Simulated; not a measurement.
All-electron atom: Ni17+ in [Ne] 3s1. Calculated with a radial shooting solver on a logarithmic mesh with Libxc functionals: Dirac Kohn-Sham, PBE, spin-unpolarised, spherical densities, finite nucleus; Fermi nuclear charge, rms radius 3.7757 fm.

Normalised radial functions P(r) = r R(r) (large component), r in bohr:

r,1s1/2,2p3/2
0.005434,1.4137,0.0185
0.006798,1.6944,0.0284
0.008437,1.9995,0.0426
0.01056,2.3467,0.0646
0.01321,2.7136,0.0973
0.01652,3.0806,0.1451
0.02067,3.4175,0.2141
0.02565,3.6762,0.3075
0.03209,3.8290,0.4401
0.04015,3.8155,0.6169
0.05023,3.5985,0.8425
0.06234,3.1879,1.1045
0.07799,2.5873,1.4079
0.09758,1.8909,1.7124
0.1221,1.2135,1.9667
0.1527,0.6627,2.1059
0.1895,0.3059,2.0745
0.2371,0.1076,1.8443
0.2967,0.0278,1.4443
0.3712,0.0049,0.9679
0.4606,0.0006,0.5486
0.5763,0.0000,0.2409
0.721,0.0000,0.0786
0.902,0.0000,0.0177
1.128,0.0000,0.0025
1.401,0.0000,0.0002
1.752,0.0000,0.0000

1s1/2: eigenvalue -8837.1 eV, 0 radial nodes, <r> = 0.0541 bohr, 90 % of the charge inside 0.0966 bohr. 2p3/2: eigenvalue -1438.4 eV, 0 radial nodes, <r> = 0.212 bohr, 90 % of the charge inside 0.345 bohr.

Run time: the calculation behind this took 0.07 s of wall time on one thread (processor not recorded).
